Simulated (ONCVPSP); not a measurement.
Configuration tests for Cm (ONCV)

| Quantity | Value |
| --- | --- |
| Element | curium |
| Generator | ONCVPSP 4.0.1 |
| Type | optimised norm-conserving Vanderbilt (ONCV) |
| Functional | LDA (Perdew-Wang 92) |
| Relativity | scalar-relativistic |
| Frozen core | [Xe] 4f14 5d10 |
| Valence charge | 18 |
| Reference configuration | 5f6.5 6s2 6p6 6d1.5 7s2 |
| Partial waves | 6s+7s: rc 2.50 bohr, ncon 4, nbas 8, qcut 5.9 1/bohr, 2 projectors; 6p: rc 2.20 bohr, ncon 4, nbas 8, qcut 6.6 1/bohr, 2 projectors, debl 3.4 Ha; 6d: rc 3.05 bohr, ncon 4, nbas 9, qcut 4.6 1/bohr, 1 projector; 5f: rc 1.05 bohr, ncon 4, nbas 8, qcut 11.9 1/bohr, 2 projectors, debl 2.4 Ha |
| Local potential | polynomial inside 0.65 bohr (lpopt 5, dvloc0 0 Ha) |
| Core correction | none |

Energies are relative to the spin-unpolarised reference configuration 5f6.5 6s2 6p6 6d1.5 7s2; without spin polarisation the order of configurations can differ from experiment.

```json
{"valence configuration": "5f7 6s2 6p6 6d1 7s2", "charge": "0", "ΔE all-electron (eV)": "-2.759", "error AE − PS (meV)": "-38"}
{"valence configuration": "5f7 6s2 6p6 6d1 7s1", "charge": "+1", "ΔE all-electron (eV)": "4.620", "error AE − PS (meV)": "-33"}
{"valence configuration": "5f7 6s2 6p6 6d1 7s0", "charge": "+2", "ΔE all-electron (eV)": "17.760", "error AE − PS (meV)": "-30"}
{"valence configuration": "5f7 6s2 6p6 6d2 7s1", "charge": "0", "ΔE all-electron (eV)": "-0.164", "error AE − PS (meV)": "-23"}
```

Levels in the configuration 5f7 6s2 6p6 6d2 7s1:

```csv
level,all-electron (eV),pseudo (eV)
5f,-6.184,-6.195
6s,-55.504,-55.396
6p,-25.386,-25.386
6d,-1.808,-1.813
7s,-4.467,-4.460
```

Note: ghosts flagged at negative energy: s at -1072.9 eV, s at -126.9 eV, p at -710.5 eV, d at -355.3 eV; GHOST(+) flagged for p at 132.6 eV. A true bound ghost makes a file unfit for plane-wave use.

Time and hardware: the ONCVPSP run behind this took 6 s of wall time on one thread (processor not recorded).
